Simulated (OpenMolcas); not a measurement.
Pa4+ with its 6 nearest chloride ions at 2.646 Å, on the Y site of Cs2NaYCl6 (a = 10.7396 Å, distance in the model lattice 2.619 Å). The rest of the host is ab initio model potentials to 7.6 Å, with orthogonalisation functions on the cations behind the ligands, and point charges beyond; the distance is set by hand and nothing relaxes, and no local charge compensation is placed. Ligand basis ANO-RCC-VDZP.

```json
{"Program": "OpenMolcas 26.06", "Method": "CASSCF", "Basis": "ANO-RCC-VDZP [8s7p5d3f1g]", "Scalar Hamiltonian": "DKH2, point nucleus", "Active space": "1 electron in 7 orbitals (5f)", "State averaging": "2S+1 = 2 odd, 7 roots", "Spin-orbit coupling": "RASSI with atomic mean-field integrals over the reference wave functions"}
```

Question: What is the spin-free ground state (labels of O, the rotations of Oh)?

Answer: 2A2, 1-fold in its orbital part, 100 % from free-ion F terms; it has the highest spin that f1 allows.

Question: Where is the first state of the same spin?

Answer: 2T2 at 1240 cm-1 above the ground state.

Question: What are the lowest two levels with spin-orbit coupling?

Answer: A 2-fold level Γ7 with g = 1.21, 1.21, 1.21, then a 4-fold level Γ8 1942 cm-1 above it. Their leading multiplicities are 2 (100 %) and 2 (100 %).

Question: What is χT at 300 K, and how does it compare with the textbook value?

Answer: Hund's rules give f1 the level 2F5/2 with g = 0.857, so an isolated free-ion multiplet has χT = g² J(J+1) / 8 = 0.804 cm3 K/mol. The computed 0.264 at 300 K differs by -67 %, through the field's splitting, the mixing of terms and any other multiplet in reach.

No measured value stands beside these numbers; the geometry was set by hand and not optimised.

The OpenMolcas run behind this (15 atoms in its input) took 31 s of wall time on one thread of Arm Neoverse V2. The command was `OMP_NUM_THREADS=1 MOLCAS_MEM=2457 MOLCAS_PROJECT=a pymolcas a.inp > a.log`. The machine was shared, so the time is rough.
